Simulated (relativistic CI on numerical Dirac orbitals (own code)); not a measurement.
**Inner-shell lines of Fl¹⁰²⁺**

Calculated at this level of theory: Dirac-Coulomb-Breit CI, orbitals from a KLI potential per configuration, model QED (radiative potential, 1s self-energy scaled to tabulated hydrogen-like ionisation energies up to Z = 110 and extrapolated), valence Slater integrals scaled by 0.9 (own radial code, finite nucleus).

CI space (outside the closed core 1s2 2p6): 2s²3s², 2s3s²3p, 2s3s²4p, 2s²3s3p, 2s3s3p², 2s3s3p4p. Levels of other configurations are missing.

The table holds the strongest lines. The upper levels have an inner-shell vacancy. Auger decay, open to those above the ionisation limit, is not computed, and radiative decays to configurations outside the model are missing too. Absolute energies can be off by a few tenths of a per cent, and at this charge the scaling can make term splittings too narrow, so close lines can change order. LS names give the leading component, which can be well under half, for lower levels too. Brackets number the levels in order of energy.

```
 E (eV)              Upper             Lower   A (s⁻¹)  gA (s⁻¹)
31919.2    2s3s3p² ⁵P1 [8]  2s²3s3p ³P°1 [3]  3.89e+15  1.17e+16
31923.2   2s3s3p² ⁵P2 [12]  2s²3s3p ³P°2 [4]  1.85e+15  9.23e+15
31926.3   2s3s3p² ³D2 [15]  2s²3s3p ¹P°1 [5]  1.59e+15  7.96e+15
31946.4    2s3s3p² ⁵P1 [8]  2s²3s3p ³P°0 [2]  1.96e+15  5.87e+15
31947.1   2s3s3p² ³D3 [13]  2s²3s3p ³P°2 [4]  3.90e+15  2.73e+16
31947.5   2s3s²3p ³P°1 [6]    2s²3s² ¹S0 [1]  3.93e+15  1.18e+16
31950.1   2s3s3p² ³P0 [16]  2s²3s3p ¹P°1 [5]  3.92e+15  3.92e+15
31952.2   2s3s3p² ¹P1 [17]  2s²3s3p ¹P°1 [5]  3.38e+15  1.01e+16
31960.2   2s3s3p² ³P1 [14]  2s²3s3p ³P°2 [4]  2.92e+15  8.77e+15
31986.0   2s3s3p² ³D2 [15]  2s²3s3p ³P°2 [4]  1.33e+15  6.66e+15
31995.0   2s3s3p² ¹D2 [19]  2s²3s3p ¹P°1 [5]  2.18e+15  1.09e+16
31999.0    2s3s3p² ³P0 [9]  2s²3s3p ³P°1 [3]  5.52e+15  5.52e+15
35346.5   2s3s3p² ³D2 [15]  2s²3s3p ³P°1 [3]  1.39e+15  6.96e+15
35384.1  2s3s²3p ¹P°1 [11]    2s²3s² ¹S0 [1]  1.70e+15  5.09e+15
35389.8   2s3s3p² ¹P1 [23]  2s²3s3p ¹P°1 [5]  2.16e+15  6.47e+15
35401.8   2s3s3p² ³P2 [21]  2s²3s3p ³P°2 [4]  2.16e+15  1.08e+16
41750.2  2s3s3p4p ³D2 [30]  2s²3s3p ³P°1 [3]  1.34e+15  6.70e+15
41815.1  2s3s3p4p ³D3 [45]  2s²3s3p ³P°2 [4]  1.40e+15  9.77e+15
41827.5  2s3s²4p ³P°1 [26]    2s²3s² ¹S0 [1]  1.46e+15  4.38e+15
41870.4  2s3s3p4p ³D2 [51]  2s²3s3p ¹P°1 [5]  9.80e+14  4.90e+15
```

Run time: the calculation behind this took 0.32 s on one thread (processor not recorded).
